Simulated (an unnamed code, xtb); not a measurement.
**CH6Si2Te: 10 structures ranked**

10 gas-phase structures of CH6Si2Te, found in a search over its isomers (lower ones may exist). Each was relaxed with GFN2-xTB; where two conformers were screened, the lower at r2SCAN-D4/def2-SVP//GFN2-xTB is listed:

A. `C[Si@@H]1[SiH2][Te]1`, a singlet
B. `C[SiH2][SiH]=[Te]`, a singlet
C. `C1[SiH2][SiH2][Te]1`, a singlet
D. a singlet given by its coordinates
E. `C=[SiH][Te][SiH3]`, a singlet
F. a singlet given by its coordinates
G. `C1[SiH2][Te][SiH2]1`, a singlet
H. `C[Si]([SiH3])=[Te]`, a singlet
I. `[SiH3][C@@H]1[SiH2][Te]1`, a singlet
J. `[SiH3]C[SiH]=[Te]`, a singlet

D (Å):

```
atom    x (Å)    y (Å)    z (Å)
   C  -0.1397  -0.1701  -1.8504
  Si   0.9636   0.1798  -0.3577
  Si   3.0124  -2.5892  -2.0990
  Te   3.3104  -0.5281  -0.6933
   H  -0.3867  -1.2249  -1.9223
   H  -1.0734   0.3778  -1.7707
   H   0.3393   0.1224  -2.7810
   H   1.0339   1.6198  -0.1470
   H   0.3609  -0.4342   0.8244
   H   1.5460  -2.8085  -1.8878
```

Close contacts (Å): C1–Si2 1.89, Si2–Te4 2.47, Si3–Te4 2.51, C1–H5 1.09, C1–H6 1.09, C1–H7 1.09, Si2–H8 1.46, Si2–H9 1.46, Si3–H10 1.50.

F (Å):

| atom | x (Å) | y (Å) | z (Å) |
| --- | --- | --- | --- |
| C | -0.0467 | -0.0158 | -2.0335 |
| Si | 1.6909 | -0.0090 | -2.8717 |
| Si | 1.7003 | 0.4897 | 0.9774 |
| Te | 3.2752 | 0.3111 | -0.9125 |
| H | -0.2405 | 0.9246 | -1.5216 |
| H | -0.8427 | -0.1597 | -2.7607 |
| H | -0.1294 | -0.8140 | -1.2983 |
| H | 0.8215 | 1.6470 | 0.8451 |
| H | 2.5146 | 0.6401 | 2.1680 |
| H | 0.8720 | -0.7032 | 1.1134 |

Close contacts (Å): C1–Si2 1.93, Si2–Te4 2.54, Si3–Te4 2.47, C1–H5 1.09, C1–H6 1.09, C1–H7 1.09, Si3–H8 1.46, Si3–H9 1.45, Si3–H10 1.46.

Task: Which do you expect lowest at r2SCAN-D4/def2-SVP//GFN2-xTB, and how would the others follow?

Result: Calculated order at r2SCAN-D4/def2-SVP//GFN2-xTB: G (0.0), A (5.2), H (19.6), J (19.8), B (20.1), C (24.8), D (29.2), F (29.7), I (32.9), E (42.3) kcal/mol. Less than 1 kcal/mol parts H and J; J and B; D and F, so the order within those pairs means little.

Energies above the lowest of each column, in kcal/mol; the last columns are at r2SCAN-D4/def2-SVP geometries and were run for some of them only (a dash: not run or not comparable):

```json
{"structure": "G", "GFN2-xTB": "0.0", "HF/STO-3G": "0.0", "r2SCAN-D4/def2-SVP//GFN2-xTB": "0.0", "r2SCAN-D4/def2-SVP": "0.0", "CCSD(T)/def2-SVP + ΔMP2/def2-TZVPP": "0.0"}
{"structure": "A", "GFN2-xTB": "23.3", "HF/STO-3G": "26.7", "r2SCAN-D4/def2-SVP//GFN2-xTB": "5.2", "r2SCAN-D4/def2-SVP": "5.7", "CCSD(T)/def2-SVP + ΔMP2/def2-TZVPP": "8.1"}
{"structure": "H", "GFN2-xTB": "13.3", "HF/STO-3G": "42.4", "r2SCAN-D4/def2-SVP//GFN2-xTB": "19.6", "r2SCAN-D4/def2-SVP": "17.5", "CCSD(T)/def2-SVP + ΔMP2/def2-TZVPP": "19.1"}
{"structure": "J", "GFN2-xTB": "9.1", "HF/STO-3G": "48.0", "r2SCAN-D4/def2-SVP//GFN2-xTB": "19.8", "r2SCAN-D4/def2-SVP": "20.0", "CCSD(T)/def2-SVP + ΔMP2/def2-TZVPP": "–"}
{"structure": "B", "GFN2-xTB": "13.3", "HF/STO-3G": "42.9", "r2SCAN-D4/def2-SVP//GFN2-xTB": "20.1", "r2SCAN-D4/def2-SVP": "–", "CCSD(T)/def2-SVP + ΔMP2/def2-TZVPP": "–"}
{"structure": "C", "GFN2-xTB": "22.1", "HF/STO-3G": "23.8", "r2SCAN-D4/def2-SVP//GFN2-xTB": "24.8", "r2SCAN-D4/def2-SVP": "–", "CCSD(T)/def2-SVP + ΔMP2/def2-TZVPP": "–"}
{"structure": "D", "GFN2-xTB": "19.1", "HF/STO-3G": "38.0", "r2SCAN-D4/def2-SVP//GFN2-xTB": "29.2", "r2SCAN-D4/def2-SVP": "–", "CCSD(T)/def2-SVP + ΔMP2/def2-TZVPP": "–"}
{"structure": "F", "GFN2-xTB": "14.6", "HF/STO-3G": "35.6", "r2SCAN-D4/def2-SVP//GFN2-xTB": "29.7", "r2SCAN-D4/def2-SVP": "–", "CCSD(T)/def2-SVP + ΔMP2/def2-TZVPP": "–"}
{"structure": "I", "GFN2-xTB": "25.6", "HF/STO-3G": "54.1", "r2SCAN-D4/def2-SVP//GFN2-xTB": "32.9", "r2SCAN-D4/def2-SVP": "–", "CCSD(T)/def2-SVP + ΔMP2/def2-TZVPP": "–"}
{"structure": "E", "GFN2-xTB": "29.4", "HF/STO-3G": "79.6", "r2SCAN-D4/def2-SVP//GFN2-xTB": "42.3", "r2SCAN-D4/def2-SVP": "–", "CCSD(T)/def2-SVP + ΔMP2/def2-TZVPP": "–"}
```

Every level run on G puts it lowest or level with the lowest. Some further structures that were screened fall inside this span and aren't listed. Flexible structures stand in one conformer each, not always the lowest. Frequencies (r2SCAN-D4/def2-SVP) were run for A, G, H alone. The ΔMP2 step shifts differences by up to 3.8 kcal/mol, which makes them less sure. Atoms past krypton carry core potentials in the def2 sets, without spin–orbit terms. ΔMP2 is the change of the MP2 energy from the smaller to the larger basis.

Over these structures GFN2-xTB departs from r2SCAN-D4/def2-SVP//GFN2-xTB by 6.3 kcal/mol on average once a common shift is removed. The r2SCAN-D4/def2-SVP//GFN2-xTB energy: about 2.1 s on a shared host (unnamed code, xtb 6.7.1).

Hardware used for the timed runs behind this: 2 threads of Intel Xeon at 2.7 GHz. The machines were shared with other jobs.
